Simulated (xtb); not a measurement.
Al(F)(I)(NMe2) (C₂H₆AlFIN), SMILES C[N](C)[Al]([F])[I]. All values are semi-empirical tight-binding results from xtb (GFN2-xTB unless named), good for trends rather than for accurate numbers. The structure is a stationary point at GFN2-xTB. Other conformers were not sampled.

For metal compounds this method's bond lengths and energies can be far off.

Computed properties:
```
Item                                          Result
-------------------------------------  -------------
point group as xtb finds it                       Cs
orbital gap                                  2.74 eV
zero-point energy                      52.5 kcal/mol
G − E(el) at 298.15 K (modified RRHO)  30.1 kcal/mol
```
